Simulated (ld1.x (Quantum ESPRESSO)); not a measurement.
## What one change does to a pseudopotential (Ra, TM)

radium, norm-conserving Troullier–Martins (Kleinman–Bylander form), made with ld1.x (Quantum ESPRESSO) 7.5 (PBEsol, scalar-relativistic). Core [Xe] 4f14 5d10 6s2, reference 6p6 6d0.5 7s1.5 7p0. Waves: 6p (bound): rc 2.30 bohr; 6d (bound): rc 4.20 bohr; 7s (bound): rc 3.85 bohr. Local part: the s channel. Core correction: Bessel-smoothed model core, default radius (core density twice the valence density).

Change: wave 6d (bound): rc 4.20 bohr becomes 6d (bound): rc 4.88 bohr.

Cutoffs: the cutoffs (Ry, on a coarse ladder) from which the occupation-weighted sum of valence levels, in a spherical-Bessel basis at the reference potential, stays within 10 and 1 mRy of its value at 400 Ry; they do not see the model core or the augmentation charge, which bear on the density cutoff. Errors are all-electron minus pseudo energies relative to the spin-unpolarised reference configuration.

Problem. How do hardness, ghosts and transferability respond?

Solution. The potential gets neither clearly harder nor softer (30 Ry and 40 Ry → 30 Ry and 40 Ry); of the 7 tests that both files solve, the error grows in 2 and shrinks in 2 by more than 15 % and 0.3 meV (median size 3.5 → 3.6 meV); neither file shows a bound ghost.

| quantity | base | changed |
| --- | --- | --- |
| cutoff, loose | 30 Ry | 30 Ry |
| cutoff, tight | 40 Ry | 40 Ry |
| bound ghosts | none | none |
| error for 6p6 6d0 7s2 7p0, meV [ΔE -0.99 eV] | -1.0 | -0.4 |
| error for 6p6 6d0 7s1 7p0, meV [ΔE 4.48 eV] | +2.3 | +3.6 |
| error for 6p6 6d0 7s0 7p0, meV [ΔE 14.55 eV] | -10 | -7.2 |
| error for 6p6 6d0 7s1 7p1, meV [ΔE 1.38 eV] | -202 | -200 |
| error for 6p6 6d1 7s1 7p0, meV [ΔE 1.00 eV] | -3.5 | -3.0 |
| error for 6p6 6d0 7s1.5 7p0, meV [ΔE 1.19 eV] | +0.3 | +1.2 |
| error for 6p6 6d0 7s0 7p1, meV [ΔE 7.54 eV] | -365 | -362 |

Cost: two timed runs behind this took 1.7 s of wall time each, on one thread (processor not recorded).
